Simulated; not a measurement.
Spin states of [CH2F]+, started from a rough xTB geometry. Each multiplicity (1, 3) was relaxed separately, from its own PBE0/def2-TZVP geometry; that of the singlet:

```xyz
4

C     -0.0558     0.0053     0.0013
F      1.1638    -0.1111    -0.0265
H     -0.6472    -0.9192    -0.0071
H     -0.4607     1.0250     0.0324
```

Charge 1. Energies are electronic, without zero-point terms. Only these multiplicities were tried. The multiplicity alone is fixed; the spatial state is the one that the search reached.

Problem. Give the order of the spin states from frozen-core CCSD(T)/def2-TZVP (unrestricted).

Solution. Singlet < triplet. The singlet lies lowest; the triplet follows 98.9 kcal/mol above it.

```json
[
 {"state": "singlet", "ΔE (kcal/mol)": "0.0", "<S²> of the reference": "0.00", "point group": "C2v", "bonding": "same bonds, trigonal planar", "Hessian": "minimum"},
 {"state": "triplet", "ΔE (kcal/mol)": "98.9", "<S²> of the reference": "2.01", "point group": "Cs", "bonding": "same bonds, pyramidal, angles summing to 315°", "Hessian": "minimum"}
]
```

- singlet: distances C1–F2 1.233 Å, C1–H3 1.096 Å, C1–H4 1.096 Å; angles at C1 117, 117, 126°.
- triplet: distances C1–F2 1.250 Å, C1–H3 1.188 Å, C1–H4 1.188 Å; angles at C1 82, 116, 116°.
